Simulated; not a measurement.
Reactions of `OBN([SiH3])[SiH3]`.

Gas-phase electronic energies from the program, PBE0-D4/def2-TZVP geometries. CBS: MP2 limit from def2 TZ/QZ plus the TZ coupled-cluster correction, frozen cores. This one scheme is used for every species. DFT in def2-TZVPP. B3LYP here is the variant with VWN-RPA as its local correlation; programs differ in this. def2 core potentials past Kr. For Ge, In, Se outer-core shells are correlated without core-valence functions, which leaves a few kJ/mol of doubt a bond. Scalar relativity is left out up to krypton. Each species was taken in one conformer, which may not be the lowest.

```csv
reaction,CCSD(T)/CBS(def2) (kcal/mol)
`OBN([SiH3])[SiH3]` + `[SiH3]C[SeH]` → `[SiH3]C[Se][SiH3]` + `OBN[SiH3]`,?
`OBN([SiH3])[SiH3]` + `CSC=N` → `CSC(=N)BO` + `[SiH3]N[SiH3]`,23.8
`OBN([SiH3])[SiH3]` + `CB(F)[SiH3]` → `OBB(F)[SiH3]` + `CN([SiH3])[SiH3]`,58.4
`OBN([SiH3])[SiH3]` + `O[SiH3]` → `[SiH3]O[SiH3]` + `OBN[SiH3]`,?
`OBN([SiH3])[SiH3]` + `O[CH2][GeH3]` → `O[BH][GeH2][CH2]O` + `[SiH3]N[SiH3]`,30.1
`OBN([SiH3])[SiH3]` + `ClC1C=C1` → `[SiH3]C1=CC1Cl` + `OBN[SiH3]`,5.8
`OBN([SiH3])[SiH3]` + CH₃SH → `CSBO` + `[SiH3]N[SiH3]`,?
`OBN([SiH3])[SiH3]` + `[OH][In]([F])[F]` → `[F][In]([F])[O][SiH3]` + `OBN[SiH3]`,-11.6
`OBN([SiH3])[SiH3]` + `[CH3][Al]([SiH3])[SiH3]` → `O[BH][Al]([SiH3])[SiH3]` + `CN([SiH3])[SiH3]`,55.3
`OBN([SiH3])[SiH3]` + `CBN` → `CBN[SiH3]` + `OBN[SiH3]`,2.6
```

(1) Fill in the missing values. (Best estimate.)

Largest T1 diagnostic: 0.018, for `[OH][In]([F])[F]`.

Answers

(1) Computed: `OBN([SiH3])[SiH3]` + `[SiH3]C[SeH]` → `[SiH3]C[Se][SiH3]` + `OBN[SiH3]`: -2.5 kcal/mol; `OBN([SiH3])[SiH3]` + `O[SiH3]` → `[SiH3]O[SiH3]` + `OBN[SiH3]`: -13.2 kcal/mol; `OBN([SiH3])[SiH3]` + CH₃SH → `CSBO` + `[SiH3]N[SiH3]`: +9.5 kcal/mol.

Wall-clock times of runs on species here (5 to 13 atoms): PBE0-D4/def2-TZVPP single point (24 runs), 0.35 to 6 s each on 2 to 4 threads, plus one NVIDIA H100 GPU for one of the runs; PBE0-D4/def2-TZVP vibrational analysis (18 runs), 7.5 s to 3.8 min each on 2 to 4 threads, plus one NVIDIA H100 GPU for one of the runs. They ran on various AMD EPYC, Arm Neoverse and Intel Xeon processors (where recorded). Some hosts and some GPUs were shared, so the times are rough. The program was a development build.
